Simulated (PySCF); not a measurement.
`CSCSc1ncno1`, C4H6N2OS2

Molfile (atoms numbered from 1):
```
C4H6N2OS2
     RDKit          3D

 15 15  0  0  0  0  0  0  0  0999 V2000
    2.6552   -0.4810    0.9038 C   0  0  0  0  0  0  0  0  0  0  0  0
    1.4063    0.8336    0.9572 S   0  0  0  0  0  0  0  0  0  0  0  0
    1.0086    0.9006   -0.8019 C   0  0  0  0  0  0  0  0  0  0  0  0
    0.0990   -0.5779   -1.4149 S   0  0  0  0  0  0  0  0  0  0  0  0
   -1.4178   -0.3120   -0.6563 C   0  0  0  0  0  0  0  0  0  0  0  0
   -2.4255   -1.1392   -0.6502 N   0  0  0  0  0  0  0  0  0  0  0  0
   -3.3565   -0.4510    0.0534 C   0  0  0  0  0  0  0  0  0  0  0  0
   -2.9571    0.7164    0.4558 N   0  0  0  0  0  0  0  0  0  0  0  0
   -1.6789    0.8293   -0.0043 O   0  0  0  0  0  0  0  0  0  0  0  0
    3.5213   -0.1394    0.3439 H   0  0  0  0  0  0  0  0  0  0  0  0
    2.9328   -0.6906    1.9310 H   0  0  0  0  0  0  0  0  0  0  0  0
    2.2212   -1.3658    0.4455 H   0  0  0  0  0  0  0  0  0  0  0  0
    0.3978    1.7829   -0.9709 H   0  0  0  0  0  0  0  0  0  0  0  0
    1.9224    0.9377   -1.3900 H   0  0  0  0  0  0  0  0  0  0  0  0
   -4.3330   -0.8356    0.2590 H   0  0  0  0  0  0  0  0  0  0  0  0
  1  2  1  0
  2  3  1  0
  3  4  1  0
  4  5  1  0
  5  6  2  0
  6  7  1  0
  7  8  2  0
  8  9  1  0
  9  5  1  0
  1 10  1  0
  1 11  1  0
  1 12  1  0
  3 13  1  0
  3 14  1  0
  7 15  1  0
M  END
```

Level of theory: GIAO HF/pcSseg-1 magnetisability, rotational g tensor and spin-rotation constants, non-relativistic, gas phase (PySCF 2.14.0). Geometry: GFN2-xTB.

(1) Give the nuclear spin-rotation constants along the inertial axes (H = +C I·J) beside the isotropic shieldings.

Answers

(1) Rotational constants 2.4514, 0.7588, 0.6647 GHz. A star marks the isotopologue with that one atom substituted, in its own axes.
```
atom  isotope  Caa (kHz)  Cbb (kHz)  Ccc (kHz)  mean (kHz)  σ (ppm)
  N6      14N      0.410      0.133      0.052       0.198      6.8
  N8      14N      0.660      0.144      0.097       0.300   -133.4
 H10       1H     -0.081     -0.071     -0.047      -0.067     30.1
 H11       1H     -0.227     -0.048     -0.031      -0.102     30.2
 H12       1H     -0.176     -0.028     -0.052      -0.086     29.5
 H13       1H     -0.154     -0.061     -0.013      -0.076     27.6
 H14       1H     -0.057     -0.051     -0.064      -0.058     28.9
 H15       1H      0.216     -0.083     -0.046       0.029     23.5
  C1     13C*      0.327      0.093      0.088       0.169    175.5
  S2     33S*      0.561      0.203      0.126       0.297    558.8
  C3     13C*      0.427      0.123      0.102       0.218    152.5
  S4     33S*      0.462      0.252      0.181       0.298    481.9
  C5     13C*      1.020      0.374      0.192       0.529     -2.7
  C7     13C*      1.181      0.266      0.167       0.538     22.2
  O9     17O*     -1.062     -0.285     -0.178      -0.508    -41.6
```
For the geometry as given, no vibrational averaging.

The PySCF run behind this (15 atoms in its input) needed 26 s on one thread of Arm Neoverse V2, with a peak memory of 0.88 GiB. The host was shared with other jobs, which can slow a run.
